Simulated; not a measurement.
Results at the PBE0-D4/def2-TZVP geometry: size of the dipole moment (B3LYP/def2-TZVPP) 1.53 D; LUMO energy (ωB97M-V/def2-TZVPP) 1.83 eV; HOMO–LUMO gap (ωB97M-V/def2-TZVPP) 11.18 eV.

Each molecule was computed in one conformer, which needn't be the lowest.

Task: Which molecule gave them?
A. `CCN([SiH3])P`
B. `OCN[SiH2]Br`
C. `[OH][GeH]([PH2])[Br]`
D. `OB(O)CF`

Result: A. The others give `OB(O)CF`: 3.71, 1.51, 12.75; `[OH][GeH]([PH2])[Br]`: 2.01, 1.16, 11.19; `OCN[SiH2]Br`: 2.90, 1.78, 11.80.

B3LYP here is the variant with VWN-RPA as its local correlation; programs differ in this.

Wall times of runs on species here: PBE0-D4/def2-TZVP vibrational analysis (2 runs), 2.3 to 2.9 min each. They ran on 2 to 4 threads of Arm Neoverse V1. Shared hosts; development build.
